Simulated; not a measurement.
All-electron atom: the plutonium ion Pu73+ in [Ar] 3d3 (the NIST ground configuration). Method: non-relativistic Kohn-Sham, PBE, spin-polarised, spherical densities, point nucleus; open shells are filled with parallel spins first (spin-orbit coupling, left out, can overturn this in heavy ions); relativity is left out, which matters for an element this heavy; computed with a radial shooting solver on a logarithmic mesh with Libxc functionals.

Radial electron density D(r) = 4 pi r^2 rho(r):

| r (bohr) | D(r) (e/bohr) | spin D(r) |
|---|---|---|
| 0.0006627 | 2.914 | -0.0000785 |
| 0.0008225 | 4.356 | -0.000117 |
| 0.001029 | 6.559 | -0.000177 |
| 0.001277 | 9.642 | -0.000259 |
| 0.001585 | 14.02 | -0.000377 |
| 0.001967 | 20.10 | -0.000539 |
| 0.002442 | 28.32 | -0.000757 |
| 0.003055 | 39.51 | -0.00105 |
| 0.003791 | 53.03 | -0.00139 |
| 0.004705 | 68.88 | -0.00176 |
| 0.005839 | 85.97 | -0.00203 |
| 0.007247 | 102.2 | -0.00190 |
| 0.009067 | 115.2 | -0.000357 |
| 0.01125 | 121.3 | 0.00530 |
| 0.01397 | 120.1 | 0.0231 |
| 0.01733 | 114.6 | 0.0757 |
| 0.02169 | 111.8 | 0.231 |
| 0.02691 | 119.7 | 0.627 |
| 0.0334 | 138.5 | 1.57 |
| 0.04146 | 156.1 | 3.60 |
| 0.05145 | 154.2 | 7.39 |
| 0.06437 | 125.9 | 13.5 |
| 0.07989 | 94.06 | 20.5 |
| 0.09915 | 84.78 | 25.4 |
| 0.1231 | 92.95 | 24.8 |
| 0.1527 | 85.45 | 17.8 |
| 0.1911 | 50.67 | 8.50 |
| 0.2371 | 17.92 | 2.60 |
| 0.2943 | 3.381 | 0.448 |
| 0.3653 | 0.2988 | 0.0380 |
| 0.4533 | 0.01047 | 0.00133 |

D(r) has 3 maxima, at r = 0.0120, 0.0456, 0.130 bohr, and minima at 0.0208, 0.0953 bohr, inside which lie 1.94, 11.09 electrons.

Run time: the run behind this needed 0.1 s of wall time on one thread (processor not recorded).
